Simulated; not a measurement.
Program: an electronic-structure code. Geometries: PBE0-D4/def2-TZVP. ΔE: electronic, gas phase. CCSD(T)/CBS adds triple-zeta CCSD(T) − MP2 to the extrapolated MP2 energy (def2 sets, frozen cores). Functionals use def2-TZVPP. One conformer a species, not always the lowest.

Consider the substitution at a C–C bond: `CCOC(F)F` + `C=C([SiH3])S` → `C=C([SiH3])SC` + `COC(F)F`.

```json
{"level": "PBE0", "ΔE (kcal/mol)": "4.2"}
{"level": "MP2/def2-TZVPP", "ΔE (kcal/mol)": "3.7"}
{"level": "HF/def2-QZVPP", "ΔE (kcal/mol)": "5.7"}
{"level": "MP2/CBS(def2)", "ΔE (kcal/mol)": "3.3"}
```

(1) What does CCSD(T)/CBS give? (An estimate is asked.)

Largest T1 diagnostic among the species: 0.012.

Answers

(1) The calculation gave: +3.9 kcal/mol. The listed levels differ from it by 0.3, -0.2, 1.8, -0.6 kcal/mol.

The D4 term adds −1.3 kcal/mol with B3LYP and −0.7 kcal/mol with PBE0; it sums over pairs of atoms, weighted by their polarisabilities, and B3LYP, whose exchange is more repulsive, gets the larger term. In def2-TZVPP, CCSD(T) changes the Hartree–Fock value by −1.4 kcal/mol (the triples alone add −0.5 kcal/mol) and MP2 changes it by −2.0 kcal/mol.

B3LYP here is the variant with VWN-RPA as its local correlation; programs differ in this.

CCSD(T)/CBS has its own doubt, a few kJ/mol and more with outer-core shells, so smaller differences from it don't rank the levels.

Wall-clock times of runs on species here (9 to 13 atoms): PBE0-D4/def2-TZVPP single point (4 runs), 2.4 to 4.2 s each on 2 to 4 threads; PBE0-D4/def2-TZVP vibrational analysis (3 runs), 47 s to 3.2 min each on 2 to 4 threads, plus one NVIDIA H100 GPU for one of the runs. They ran on AMD EPYC 7R13 or Arm Neoverse V2 (where recorded). Some hosts and some GPUs were shared, so the times are rough. The program was a development build.
